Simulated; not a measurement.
Abridged output of a molecular run:

```
Functional definition: HF
1682 factors; integrals over basis functions are off by at most 1.2e-3 eV
mean field evaluation 1: about -11764.5187 eV, gradient 3.7e1 eV
mean field evaluation 2: about -11764.7378 eV, gradient 3.7e1 eV
mean field evaluation 4: about -11768.8864 eV, gradient 3.9e0 eV
mean field evaluation 8: about -11768.9502 eV, gradient 2.3e-1 eV
mean field -11768.95049805 eV, -432.5009535221 hartree, gradient 2.7e-6 eV, S^2 0.000000; 0 other end points of the search recorded, 0 dependent functions left out; unrestricted orbitals would lower it
9 core orbitals not correlated: weight in the atoms' cores, before any rotation towards them, 1.000 or more for the frozen orbitals, at most 0.000 for the correlated occupied ones
reference -11768.95049805 eV, -432.5009535221 hartree; 14, 14 occupied and 269, 269 virtual orbitals, 1682 factors
second order -19.70638371 eV of doubles, -0.00000000 eV of singles
cycle   1  -20.73590235 eV  change    -1.0e0 eV  update   9.9e-2
cycle   2  -21.32451372 eV  change   -5.9e-1 eV  update   3.1e-2
cycle   3  -21.41469619 eV  change   -9.0e-2 eV  update   1.3e-2
cycle   4  -21.40873362 eV  change    6.0e-3 eV  update   3.5e-3
cycle   5  -21.40868043 eV  change    5.3e-5 eV  update   1.3e-3
cycle   6  -21.40857426 eV  change    1.1e-4 eV  update   3.5e-4
cycle   7  -21.40851733 eV  change    5.7e-5 eV  update   1.2e-4
cycle   8  -21.40854068 eV  change   -2.3e-5 eV  update   4.6e-5
cycle   9  -21.40854279 eV  change   -2.1e-6 eV  update   1.9e-5
perturbative correction -0.88707683 eV, -0.0325994723 hartree
Total energy: -11791.24611768 eV, -433.3203024309 hartree
```

Its atoms:

Z-matrix (Å, degrees):
```
C
B 1 1.557
H 1 1.092 2 116.4
H 1 1.099 2 107.9 3 121.3
H 1 1.096 2 110.6 3 -125.0
C 2 1.553 1 124.3 3 -3.4
H 2 1.203 1 117.8 3 176.9
C 6 1.344 2 123.4 1 16.2
H 6 1.091 2 119.1 1 -167.8
Si 8 1.865 6 124.3 2 175.9
H 8 1.091 6 117.8 2 -3.2
H 10 1.488 8 110.4 6 -118.4
H 10 1.488 8 110.2 6 122.8
H 10 1.486 8 109.3 6 2.2
```

Q: Which basis set was used?
A. def2-TZVPP
B. cc-pV(Q+d)Z
C. def2-QZVPP
D. def2-TZVPPD

A: A. It gives 292 functions.

Q: Write the keys of the input that set method, charge and spin (a neutral closed shell needs none for the last two).

A: 
```yaml
correlation: {method: ccsd_t}
```

Wall-clock time of a run on this molecule (14 atoms): CCSD(T)/def2-TZVPP single point, 4.6 min. It ran on 4 threads of Arm Neoverse V1. The host was shared, and the program was a development build.
